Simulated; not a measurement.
Reactions of C2H6GeO2, SMILES `[CH3][GeH2][C](=O)O`.

Calculated with an electronic-structure code (gas phase, PBE0-D4/def2-TZVP geometries, no zero-point term in ΔE). CCSD(T)/CBS adds triple-zeta CCSD(T) − MP2 to the extrapolated MP2 energy (def2 sets, frozen cores). This one scheme is used for every species, atoms too. DFT in def2-TZVPP. No spin–orbit coupling; open shells (•) take unrestricted orbitals. Spin–orbit coupling would lower the free atoms: a little for C, O; clearly for Ge. For Ge outer-core shells are correlated without core-valence functions, so the limit isn't a true one: a few kJ/mol of doubt a bond, and 10 to 20 or more in all where bonds break to atoms. Scalar relativity is left out up to krypton. One conformer a species, not always the lowest.

| reaction | PBE0-D4 (kcal/mol) |
| --- | --- |
| `[CH3][GeH2][C](=O)O` + `[AlH2][Cl]` → `[CH3][GeH2][AlH][Cl]` + `O=CO` | -12.4 |
| `[CH3][GeH2][C](=O)O` → `O=C(O)[CH2][GeH3]` | -1.8 |
| `[CH3][GeH2][C](=O)O` → `[GeH2]` + acetic acid | 37.1 |
| `[CH3][GeH2][C](=O)O` → 2 C• + Ge• + 6 H• + 2 O• | 980.8 |
| `[CH3][GeH2][C](=O)O` + `[SiH3]P` → `[CH3][GeH2][SiH2]P` + `O=CO` | -10.4 |
| `[CH3][GeH2][C](=O)O` + `SBS` → `CB(S)S` + `O=[C](O)[GeH3]` | -3.3 |
| `[CH3][GeH2][C](=O)O` + H₂ → `[CH3][GeH3]` + `O=CO` | -9.2 |
| `[CH3][GeH2][C](=O)O` → `[CH2]` (triplet) + `O=[C](O)[GeH3]` | 111.2 |
| `[CH3][GeH2][C](=O)O` → `[CH3][GeH3]` + carbon dioxide | -4.6 |

Question: Give the CCSD(T)/CBS values in the same order. (Estimate.)

Answer: The calculation gave: -10.5, -1.2, 36.9, 983.2, -8.6, -2.3, -8.3, 112.6, -5.4 kcal/mol.

Largest T1 diagnostic: 0.018, for `O=C=O`.

Wall-clock times of runs on species here (2 to 13 atoms): PBE0-D4/def2-TZVPP single point (16 runs), 0.05 to 23 s each; PBE0-D4/def2-TZVP vibrational analysis (11 runs), 0.15 s to 2.2 min each. They ran on 2 to 4 threads of various AMD EPYC, Arm Neoverse and Intel Xeon processors (where recorded). Some hosts were shared, and the program was a development build.
